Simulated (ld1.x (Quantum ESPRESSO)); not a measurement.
## Which change was made? (Po, TM)

ld1.x (Quantum ESPRESSO) 7.5 input, shortened:

```
&input
   title='Po', zed=84., rel=2, dft='PBE', iswitch=3,
   config='[Xe] 4f14 5d10 6s2 6p3.5', rel_dist='average'
 /
 &inputp
   pseudotype=2, tm=.true., lloc=-2, rcloc=1.45,
   nlcc=.true., new_core_ps=.true., rcore=1.30
 /
3
6S  1  0   2.00   0.00  1.85  1.85  0.0
6P  2  1   3.50   0.00  2.30  2.30  0.0
5D  3  2  10.00   0.00  1.85  1.85  0.0
 &test
   configts(1)='5d10 6s2 6p3.5'
 /
```

Open shells are filled in proportion to 2j + 1 (rel_dist='average').

Cutoffs, loose and tight: the cutoffs (Ry, on a coarse ladder) from which the occupation-weighted sum of valence levels, in a spherical-Bessel basis at the reference potential, stays within 10 and 1 mRy of its value at 400 Ry. They do not see the model core or the augmentation charge, which bear on the density cutoff. Test errors are all-electron minus pseudo excitation energies from the reference, over the configurations 5d10 6s2 6p4; 5d10 6s2 6p3; 5d10 6s2 6p2; 5d10 6s0 6p6; 5d10 6s2 6p4.3; 5d10 6s1 6p4; 5d10 6s2 6p1; variants that change the core or the reference have their own tests.

The base gives: outcome: generated; cutoff, loose: 60 Ry; cutoff, tight: 100 Ry; bound ghosts: s; largest test error (meV): +26.

**Question.** After one change the result is: outcome: generated; cutoff, loose: 50 Ry; cutoff, tight: 80 Ry; bound ghosts: s; largest test error (meV): +25. Which change was it?
A. wave 5d (bound): rc 1.85 bohr becomes 5d (bound): rc 2.34 bohr
B. type TM semilocal; scalar-relativistic; local potential the p channel
C. all radii but the core radius scaled by about 1.26 (s 2.34, p 2.90, d 2.34 bohr); local potential all-electron potential smoothed inside 1.82 bohr (lloc = -2)
D. wave 6s (bound): rc 1.85 bohr becomes 6s (bound): rc 1.22 bohr

**Answer.** A. The others give: all radii but the core radius scaled by about 1.26 (s 2.34, p 2.90, d 2.34 bohr); local potential all-electron potential smoothed inside 1.82 bohr (lloc = -2) → outcome: generated; cutoff, loose: 50 Ry; cutoff, tight: 80 Ry; bound ghosts: none; largest test error (meV): +9.3 | wave 6s (bound): rc 1.85 bohr becomes 6s (bound): rc 1.22 bohr → outcome: generated; cutoff, loose: 180 Ry; cutoff, tight: over 300 Ry; bound ghosts: s; largest test error (meV): -302 | type TM semilocal; scalar-relativistic; local potential the p channel → outcome: generated; cutoff, loose: 60 Ry; cutoff, tight: 100 Ry; bound ghosts: none; largest test error (meV): -31.

Run times: 5 timed runs behind this needed 1.7 to 2.5 s of wall time each (median 2.3 s), on one thread (processor not recorded).
